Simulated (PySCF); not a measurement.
**How methods differ on the ionisation energy of Rn⁵³⁺**

Rn⁵³⁺ [Ar] 3d10 4s2 4p3 [4p1/2^2 4p3/2^1, M_J = 3/2] → Rn⁵⁴⁺ [Ar] 3d10 4s2 4p2 [4p1/2^2, M_J = 0], as a difference of total energies. All numbers are calculated (PySCF 2.14, the two-component X2C-1e Hamiltonian, in an even-tempered Gaussian basis (16 s from 8.3 bohr⁻², ratio 2.8; 14 p from 11 bohr⁻², ratio 2.8; 8 d from 19 bohr⁻², ratio 2.8; 4 f from 46 bohr⁻², ratio 3)). Correlated levels: [Ne] frozen; the 78 highest virtual spinors dropped. "Screened" scales the spin-orbit matrix elements by Boettger's factors to mimic the two-electron term; Breit and QED terms are absent.

```json
{"method": "GHF (spin-free)", "ionisation energy (eV)": "3212.7"}
{"method": "GMP2 (spin-free)", "ionisation energy (eV)": "3213.6"}
{"method": "GHF (screened spin-orbit)", "ionisation energy (eV)": "3143.4"}
{"method": "GMP2 (screened spin-orbit)", "ionisation energy (eV)": "3144.3"}
```

Breit and QED terms and the two-electron picture change are absent.

The spin-free rows relax to the high-spin LS determinant and lack the spin-orbit shift.

The labels give the starting determinants; with spin-orbit coupling the two ends relaxed to ⟨J²⟩ = 3.75, ⟨L²⟩ = 2.67, ⟨S²⟩ = 1.56 and ⟨J²⟩ = 0.00, ⟨L²⟩ = 1.41, ⟨S²⟩ = 1.41.

For comparison: 3149 ± 5 eV (theoretical estimate listed by NIST; NIST Atomic Spectra Database, ionization energies).
